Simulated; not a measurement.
A set of 12 reactions (substitution), with CCSD(T)/CBS values in kJ/mol:

```csv
reaction,ΔE
`[CH3][Zn][F]` + `[O]=[Ta]([OH])([F])[F]` → `C[O][Ta](=[O])([F])[F]` + `[F][ZnH]`,77.7
`FCC(F)OC(F)F` + `C[SiH2]O` → `C[SiH2]OC(F)F` + `OC(F)CF`,-10.7
`ClCC=[Se]` + H–F → `FCCl` + `C=[Se]`,69.1
`[SiH3]CC[SeH]` + `C=N` → `C=NC[SeH]` + `C[SiH3]`,7.0
`[OH][Al]([F])[CH2]CF` + HCl → `[OH][Al]([F])[CH2]Cl` + `CF`,43.8
`BC(C)Cl` + HI → `BC(Cl)I` + CH₄,-10.5
`N=CC1CO1` + H–F → `FC1CO1` + `C=N`,56.9
`CC(C)C#N` + `N=C=[Se]` → `CN=C=[Se]` + `CCC#N`,17.7
`CNB(C)[SiH3]` + `[AlH2][NH][AlH2]` → `C[N]([AlH2])[AlH2]` + `CNB[SiH3]`,95.2
`CC[O][InH2]` + `OB(O)S` → `CCSB(O)O` + `[OH][InH2]`,-51.5
`C[O][Ti]([F])([F])[SeH]` + `BN[SiH2]Cl` → `BN(C)[SiH2]Cl` + `[OH][Ti]([F])([F])[SeH]`,-2.9
`C[O][Al]([Cl])[O]C` + `CC(O)F` → `COC(C)F` + `C[O][Al]([OH])[Cl]`,-19.4
```

Program: an electronic-structure code. Geometries: PBE0-D4/def2-TZVP. ΔE: electronic, gas phase. CCSD(T)/CBS is the MP2 limit (def2-TZVPP, def2-QZVPP) plus CCSD(T) − MP2 in def2-TZVPP, frozen cores. This one scheme is used for every species. Functionals use def2-TZVPP. B3LYP here is the variant with VWN-RPA as its local correlation; programs differ in this. Elements past krypton have def2 core potentials. For I, In, Se, Ta, Ti outer-core shells are correlated without core-valence functions, which leaves a few kJ/mol of doubt a bond. Scalar relativity is left out up to krypton. Each species was taken in one conformer, which may not be the lowest. Close contacts that the SMILES don't draw, and that count in the energies: Cl···Al 2.59 Å in `[OH][Al]([F])[CH2]Cl`; Cl···B 2.13 Å in `BC(C)Cl`; I···B 2.47 Å in `BC(Cl)I`.

Question: Give the mean, mean absolute and largest difference (level minus CCSD(T)/CBS, kJ/mol) for: PBE0-D4, B3LYP-D4, ωB97X-V, B2PLYP, PBE, r2SCAN, PBE0, SCS-MP2/def2-TZVPP, CCSD(T)/def2-TZVPP, HF/def2-QZVPP, MP2/def2-QZVPP, SCS-MP2/def2-QZVPP, HF/CBS(def2), MP2/CBS(def2). (Estimate.)

Answer: The calculation gave: 
| level | mean | mean absolute | largest |
| --- | --- | --- | --- |
| PBE0-D4 | -2.1 | 3.7 | -8.2 |
| B3LYP-D4 | -4.0 | 6.4 | -12.6 |
| ωB97X-V | -3.2 | 6.5 | -16.6 |
| B2PLYP | -2.7 | 5.5 | -12.4 |
| PBE | -4.1 | 5.6 | -14.5 |
| r2SCAN | -3.0 | 4.7 | -13.1 |
| PBE0 | -2.5 | 5.0 | -11.1 |
| SCS-MP2/def2-TZVPP | -1.4 | 2.6 | -6.1 |
| CCSD(T)/def2-TZVPP | -0.6 | 3.1 | 7.0 |
| HF/def2-QZVPP | -4.3 | 14.6 | -28.9 |
| MP2/def2-QZVPP | 1.1 | 4.2 | 12.2 |
| SCS-MP2/def2-QZVPP | -1.0 | 1.8 | -4.8 |
| HF/CBS(def2) | -4.3 | 14.6 | -28.9 |
| MP2/CBS(def2) | 1.4 | 5.3 | 14.8 |

The largest T1 diagnostic in the set is 0.023, for `[OH][Ti]([F])([F])[SeH]` (customary mark 0.02).

CCSD(T)/CBS is a level of theory with its own doubt, and the functionals carry their triple-zeta basis error, so these figures describe this set and don't rank the functionals.

Wall times of runs on species here (2 to 15 atoms): PBE0-D4/def2-TZVPP single point (46 runs), 0.15 to 10 s each on 2 to 4 threads, plus one NVIDIA H100 GPU for 4 of the runs; B3LYP-D4/def2-TZVPP single point (46 runs), 0.25 to 12 s each on 2 to 4 threads, plus one NVIDIA H100 GPU for 4 of the runs; CCSD(T)/def2-QZVPP single point (10 runs), 0.75 to 33 s each on 2 to 4 threads, plus one NVIDIA H100 GPU for 2 of the runs; MP2/def2-QZVPP single point (33 runs), 3.2 to 53 s each on 2 to 4 threads, plus one NVIDIA H100 GPU for 6 of the runs; CCSD(T)/def2-TZVPP single point (44 runs), 0.25 s to 17 min each on 2 to 4 threads, plus one NVIDIA H100 GPU for 6 of the runs; PBE0-D4/def2-TZVP vibrational analysis (39 runs), 1.2 s to 6.2 min each on 2 to 4 threads. They ran on various AMD EPYC, Arm Neoverse and Intel Xeon processors (where recorded). Some hosts and some GPUs were shared, and the program was a development build.
